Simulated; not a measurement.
The lawrencium anion Lr- inside a hard spherical wall (all orbitals vanish at R), configuration held at [Rn] 5f14 7s2 7p2 and not refilled when levels cross. Method: scalar-relativistic Kohn-Sham, r2SCAN, spin-polarised, spherical densities, finite nucleus; open shells are filled with parallel spins first (spin-orbit coupling, left out, can overturn this in heavy ions); meta-GGA in the generalised Kohn-Sham scheme; Fermi nuclear charge, rms radius 5.95 fm (estimated from 0.836 A^(1/3) + 0.57 fm); computed with a radial shooting solver on a logarithmic mesh with Libxc functionals. Eigenvalues in eV for spin up, with the zero of energy where the potential of the charges vanishes at infinity; a dash marks a level that is unbound or too diffuse for the functional's potential to be trusted. A positive occupied level is held by the wall or, in an anion where self-interaction has pushed it up, behind a barrier. The pressure on the wall is -dE/dV.

R (bohr),E (hartree),kinetic (hartree),e(6p),e(5f),e(7s),e(7p),"e(6d, empty)","e(6f, empty)",pressure (GPa)
15,-37496.5918,46615.175,-29.190,-10.582,-2.791,1.076,1.097,4.498,0.0126
8,-37496.5090,46615.494,-26.643,-8.018,-1.027,3.352,3.200,10.793,1.95
3.5,-37493.0556,46627.388,-9.470,10.607,23.057,41.198,22.663,51.509,815
3,-37489.8504,46638.440,-1.230,19.823,41.918,68.189,34.263,72.543,2460
2,-37459.8581,46738.189,56.941,73.467,188.27,251.93,115.93,195.76,44400
1.5,-37377.2779,46999.223,196.83,166.94,503.26,616.09,297.26,418.18,333000

Run times: 6 timed runs behind this needed 0.28 to 0.41 s of wall time each (median 0.29 s), on one thread (processor not recorded).
